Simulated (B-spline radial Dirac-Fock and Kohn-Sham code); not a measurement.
Form factor and incoherent scattering function of Bk²¹⁺

System: berkelium as Bk²¹⁺ in the configuration [Xe] 4f14 5d8.

These are calculated numbers from an atomic code on a B-spline grid; the model is Dirac-Fock orbitals of the configuration average with a finite nucleus. f₀ is the Fourier transform of the spherical electron density, S the Waller-Hartree incoherent function, and s = sin θ/λ. The electron scattering factor follows from the Mott-Bethe formula f_e = 0.023934 Å⁻¹·(Z − f₀)/s².

| s (Å⁻¹) | f₀ | S | f_e (Å) |
| --- | --- | --- | --- |
| 0 | 76.000 | 0.000 | – |
| 0.05 | 75.771 | 0.188 | 203.233 |
| 0.1 | 75.094 | 0.740 | 52.429 |
| 0.15 | 73.992 | 1.617 | 24.474 |
| 0.2 | 72.504 | 2.762 | 14.657 |
| 0.25 | 70.680 | 4.109 | 10.079 |
| 0.3 | 68.579 | 5.592 | 7.558 |
| 0.35 | 66.263 | 7.152 | 6.005 |
| 0.4 | 63.798 | 8.742 | 4.967 |
| 0.45 | 61.245 | 10.331 | 4.226 |
| 0.5 | 58.662 | 11.901 | 3.670 |
| 0.6 | 53.596 | 14.954 | 2.886 |
| 0.7 | 48.890 | 17.894 | 2.350 |
| 0.8 | 44.693 | 20.725 | 1.956 |
| 0.9 | 41.034 | 23.427 | 1.654 |
| 1 | 37.863 | 25.964 | 1.415 |
| 1.1 | 35.094 | 28.306 | 1.225 |
| 1.2 | 32.638 | 30.442 | 1.070 |
| 1.4 | 28.391 | 34.162 | 0.838 |
| 1.6 | 24.788 | 37.341 | 0.675 |
| 1.8 | 21.749 | 40.185 | 0.556 |
| 2 | 19.275 | 42.806 | 0.465 |
| 2.5 | 15.249 | 48.621 | 0.313 |
| 3 | 13.040 | 53.413 | 0.223 |
| 3.5 | 11.345 | 57.122 | 0.167 |
| 4 | 9.743 | 59.916 | 0.131 |
| 5 | 7.100 | 63.832 | 0.086 |
| 6 | 5.573 | 66.536 | 0.061 |

f₀ starts at the number of electrons, 76, and has fallen to half at s ≈ 1.00 Å⁻¹. The sum of ⟨r²⟩ over the electrons is 12.44 bohr². For an ion f_e diverges as s goes to zero, because of the net charge.
